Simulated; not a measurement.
Rf, 104 electrons, occupied as [Rn] 5f13 6d5 (not the ground configuration).

Method: Dirac Kohn-Sham, PBEsol, spin-unpolarised, spherical densities, point nucleus; open shells are shared between the two j in proportion to 2j + 1; computed with a radial shooting solver on a logarithmic mesh with Libxc functionals.

Energy parts (hartree):
| part | energy |
|---|---|
| total | -38769.1030 |
| kinetic | 52020.8915 |
| electron-nucleus | -104331.7329 |
| Hartree | 14139.2335 |
| exchange-correlation | -597.4951 |

Orbitals (lengths in bohr, moments of r in powers of bohr; r(max) is where P^2 peaks):
orbital     occ.  eigenvalue (hartree)    r(max)      <r>
1s1/2          2             -5796.866  0.006310  0.01119
2s1/2          2             -1137.376   0.03964  0.04610
2p1/2          2             -1099.869   0.02710  0.03660
2p3/2          4             -835.0280   0.03778  0.04864
3s1/2          2             -297.9597    0.1131   0.1211
3p1/2          2             -281.1341    0.1038   0.1130
3p3/2          4             -218.1702    0.1247   0.1345
3d3/2          4             -193.3046   0.09488   0.1151
3d5/2          6             -181.6448    0.1002   0.1211
4s1/2          2             -81.30095    0.2505   0.2607
4p1/2          2             -73.50506    0.2456   0.2575
4p3/2          4             -56.10801    0.2846   0.2978
4d3/2          4             -44.30335    0.2709   0.2904
4d5/2          6             -41.30352    0.2814   0.3017
4f5/2          6             -25.74925    0.2329   0.2827
4f7/2          8             -24.89669    0.2373   0.2880
5s1/2          2             -19.39364    0.5053   0.5246
5p1/2          2             -16.11418    0.5142   0.5384
5p3/2          4             -11.43352    0.5903   0.6216
5d3/2          4              -6.75724    0.6192   0.6714
5d5/2          6              -6.07344    0.6423   0.6987
5f5/2    5.57143              -0.81466    0.7314   0.9108
5f7/2    7.42857              -0.70085    0.7466   0.9383
6s1/2          2              -2.91790     1.041    1.132
6p1/2          2              -1.88970     1.117    1.246
6p3/2          4              -1.10800     1.331    1.520
6d3/2          2              -0.10731     1.817    2.561
6d5/2          3              -0.07152     1.968    2.892

The highest occupied level is 6d5/2 at -1.946 eV. The density falls to 0.001 e/bohr^3 at r = 4.91 bohr. Summed over all electrons, <r^2> = 89.41 bohr^2, which gives a Langevin (diamagnetic) susceptibility term of -70.8 x 10^-6 cm^3/mol.

Cost: the calculation behind this took 0.24 s of wall time on one thread (processor not recorded).
